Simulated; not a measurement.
Compare A (`NC[SiH2]S[SiH3]`) with its isomer B (`CS[SiH2][SiH2]N`).

Computed with an electronic-structure code on PBE0-D4/def2-TZVP structures; ΔE is electronic, products minus reactants. CCSD(T)/CBS adds triple-zeta CCSD(T) − MP2 to the extrapolated MP2 energy (def2 sets, frozen cores). DFT in def2-TZVPP. B3LYP here is the variant with VWN-RPA as its local correlation; programs differ in this. Each species was taken in one conformer, which may not be the lowest.

Problem. Which isomer does CCSD(T)/CBS put lower? Give the gap. (Estimate.)

Solution. The calculation gave: B, by 18.7 kJ/mol.

Problem. Give E(B) − E(A) in kJ/mol with B2PLYP, HF/def2-TZVPP, MP2/def2-TZVPP, B3LYP, ωB97M-V, PBE-D4, B3LYP-D4. (Estimate.)

Solution. The calculation gave: B2PLYP -18.3, HF/def2-TZVPP -15.8, MP2/def2-TZVPP -13.4, B3LYP -20.3, ωB97M-V -14.0, PBE-D4 -20.7, B3LYP-D4 -21.1. None reverses the order clearly.

Largest T1 diagnostic: 0.011.

Wall times of runs on species here: PBE0-D4/def2-TZVP relaxation (2 runs), 42 to 92 s each. They ran on one NVIDIA H100 GPU, with 2 threads of AMD EPYC 7R13. Shared hosts and GPUs; development build.
